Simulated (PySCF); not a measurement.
**Frontier orbitals and the lowest excitations**

C2H11B2PSi.
Geometry (PBE0-D3(BJ)/def2-SVP, Å), atoms numbered from 1 in this order:
```xyz
17
C2H11B2PSi angstrom
C     -2.1694    1.2547    0.2153
B     -1.1537    0.1543   -0.2741
C     -1.6601   -1.3293   -0.4437
B      0.4464    0.5351   -0.5859
P      1.6961    0.8177    0.7786
Si     3.4932   -0.3417    0.0958
H     -3.2191    1.0296   -0.0332
H     -2.1014    1.2185    1.3218
H     -1.9316    2.2889   -0.0729
H     -0.8917   -2.1118   -0.3585
H     -2.0415   -1.3783   -1.4834
H     -2.5146   -1.5769    0.2068
H      0.8706    0.7512   -1.7023
H      1.2415    0.0409    1.8813
H      3.2111   -1.7802   -0.1960
H      4.5499   -0.2735    1.1494
H      3.9735    0.3287   -1.1479
```

Method: PySCF 2.14.0, density-fitted response routines, TDDFT wB97X-D/def2-SVPD, vertical, gas phase, core orbitals frozen in the response.

Kohn–Sham orbitals with the atoms that hold most of them (Löwdin shares over 4%, at most four atoms; ? is withheld):

```csv
orbital,ε (eV),atoms
HOMO-3,-11.17,"P5 24%, B4 24%, H13 10%, Si6 9%"
HOMO-2,-10.90,"C1 25%, B2 23%, C3 20%, H10 6%"
HOMO-1,-9.57,?
HOMO,-8.92,"P5 49%, B4 19%, B2 8%, Si6 8%"
LUMO,0.27,?
LUMO+1,1.14,"B2 35%, B4 13%, C3 10%, C1 10%"
LUMO+2,1.80,"B2 32%, B4 12%, P5 8%, Si6 7%"
```

**Question.** Which atoms hold the LUMO, and with what shares?

**Answer.** B4 (bonded to B, P and H) 41%; P5 (bonded to B, Si and H) 21%; Si6 (bonded to P and 3 H) 9%; B2 (bonded to B and 2 C) 8%. By element: boron 48%, phosphorus 21%, silicon 9%.

**Question.** Which atoms hold the HOMO-1, and with what shares?

**Answer.** P5 (bonded to B, Si and H) 22%; B4 (bonded to B, P and H) 21%; B2 (bonded to B and 2 C) 18%; Si6 (bonded to P and 3 H) 10%. By element: boron 39%, phosphorus 22%, silicon 10%.

**Question.** How does S1 compare with the orbital gap of 9.19 eV?

**Answer.** S1 is at 4.52 eV (f = 0.017), 4.67 eV below the gap, made of HOMO→LUMO (74%), HOMO-1→LUMO (21%). 

Next come S2 at 5.17 eV (f 0.039), HOMO-1→LUMO (52%), HOMO→LUMO+1 (18%), HOMO→LUMO (14%); S3 at 5.45 eV (f 0.114), HOMO→LUMO+1 (34%), HOMO-1→LUMO+1 (28%), HOMO-1→LUMO (20%); S4 at 6.11 eV (f 0.023), HOMO-1→LUMO+1 (44%), HOMO→LUMO+1 (35%); S5 at 6.24 eV (f 0.051), HOMO-3→LUMO (52%), HOMO-2→LUMO (21%).

Löwdin shares depend on the basis, the more so with diffuse functions.

One conformer stands for the species.

Run time: the TDDFT wB97X-D/def2-SVPD run behind this (17 atoms in its input) took 2.2 min (wall time) on one thread (processor not recorded).
